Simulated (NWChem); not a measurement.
```csv
,SMILES,formula,geometry optimised at
A,F[C]Cl,"CClF, singlet",PBE0/def2-SVP
B,[SiH][SiH3],"Si2H4, singlet",PBE0/def2-SVP
C,SS,H2S2,PBE0/def2-SVP
D,[AlH3],AlH3,PBE0/def2-SVP
```

**Question.** Rank by vertical ionisation energy (ΔSCF), lowest first, as NWChem gives it at CAM-B3LYP/def2-SVP.

**Answer.** B (8.83 eV), C (10.02 eV), A (10.81 eV), D (11.32 eV)
